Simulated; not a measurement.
A set of 12 reactions (hydrogenolysis), with CCSD(T)/CBS values in kJ/mol:

```tsv
reaction	ΔE
`N=CB(O)Cl` + H₂ → `OBCl` + `C=N`	-12.1
`C[CH2][GaH][Cl]` + H₂ → `[Cl][GaH2]` + `CC`	-27.2
`C#[C][GaH][CH3]` + H₂ → `[CH3][GaH2]` + `C#C`	31.7
`C[O][InH][Cl]` + H₂ → `[Cl][InH2]` + CH₃OH	16.9
`OCO` + H₂ → CH₃OH + H₂O	-64.5
`CC=C(C)C` + H₂ → `C=C(C)C` + CH₄	-64.9
`C[Si](C)(S)Cl` + H₂ → `C[SiH](S)Cl` + CH₄	-14.5
`Cl[SiH2][SeH]` + H₂ → `[SiH3][SeH]` + HCl	73.6
`FC#C[SiH3]` + H₂ → `C#CF` + SiH₄	22.9
`OC(F)Cl` + H₂ → `OCF` + HCl	-65.9
`C[Si](F)([SiH3])S` + H₂ → `C[SiH](F)[SiH3]` + H₂S	54.1
`C=C/C=C/C` + H₂ → `C=CC` + `C=C`	-23.4
```

Computed with an electronic-structure code on PBE0-D4/def2-TZVP structures; ΔE is electronic, products minus reactants. CBS: MP2 limit from def2 TZ/QZ plus the TZ coupled-cluster correction, frozen cores. Small cases extrapolate CCSD(T) itself. DFT in def2-TZVPP. B3LYP here is the variant with VWN-RPA as its local correlation; programs differ in this. def2 core potentials past Kr. For Ga, In, Se outer-core shells are correlated without core-valence functions, which leaves a few kJ/mol of doubt a bond. Scalar relativity is left out up to krypton. Each species was taken in one conformer, which may not be the lowest.

**Question.** Give the mean, mean absolute and largest difference (level minus CCSD(T)/CBS, kJ/mol) for: B3LYP-D4, ωB97M-V, B2PLYP, PBE, PBE0, B3LYP, HF/def2-TZVPP, MP2/def2-TZVPP, SCS-MP2/def2-TZVPP, CCSD/def2-TZVPP, CCSD(T)/def2-TZVPP, MP2/def2-QZVPP, HF/CBS(def2), CCSD/CBS(def2). (Best estimate.)

**Answer.** Computed: 
```
             level   mean  mean absolute  largest
          B3LYP-D4   -1.2            3.6     -7.7
           ωB97M-V   -1.9            4.0    -11.8
            B2PLYP   -4.8            5.3    -11.6
               PBE   -1.3            5.8     10.7
              PBE0   -5.5            6.8    -20.3
             B3LYP   -9.7           10.2    -17.9
     HF/def2-TZVPP  -22.9           22.9    -36.0
    MP2/def2-TZVPP    4.2            4.2      8.3
SCS-MP2/def2-TZVPP   -1.6            2.7     -5.6
   CCSD/def2-TZVPP   -7.7            7.7    -13.9
CCSD(T)/def2-TZVPP   -2.5            3.2     -7.0
    MP2/def2-QZVPP    5.5            5.6      8.8
      HF/CBS(def2)  -23.2           23.2    -37.0
    CCSD/CBS(def2)   -5.2            5.2     -7.3
```

The largest T1 diagnostic in the set is 0.016, for `C[O][InH][Cl]` (customary mark 0.02).

CCSD(T)/CBS is a level of theory with its own doubt, and the functionals carry their triple-zeta basis error, so these figures describe this set and don't rank the functionals.

Wall-clock times of runs on species here (2 to 15 atoms): PBE0-D4/def2-TZVPP single point (34 runs), 0.05 to 6.5 s each on 2 to 4 threads; B97M-V/def2-TZVPP single point (32 runs), 0.15 to 14 s each on 2 to 4 threads; wB97M-V/def2-TZVPP single point (34 runs), 0.15 to 16 s each on 2 to 4 threads; CCSD(T)/def2-QZVPP single point (17 runs), 0.15 s to 4.8 min each on 2 to 4 threads, plus one NVIDIA H100 GPU for 4 of the runs; CCSD(T)/def2-TZVPP single point (34 runs), 0.1 s to 13 min each on 2 to 4 threads; PBE0-D4/def2-TZVP vibrational analysis (32 runs), 0.15 s to 3.7 min each on 2 to 4 threads. They ran on various AMD EPYC, Arm Neoverse and Intel Xeon processors (where recorded). Some hosts and some GPUs were shared with other jobs. The program was a development build.
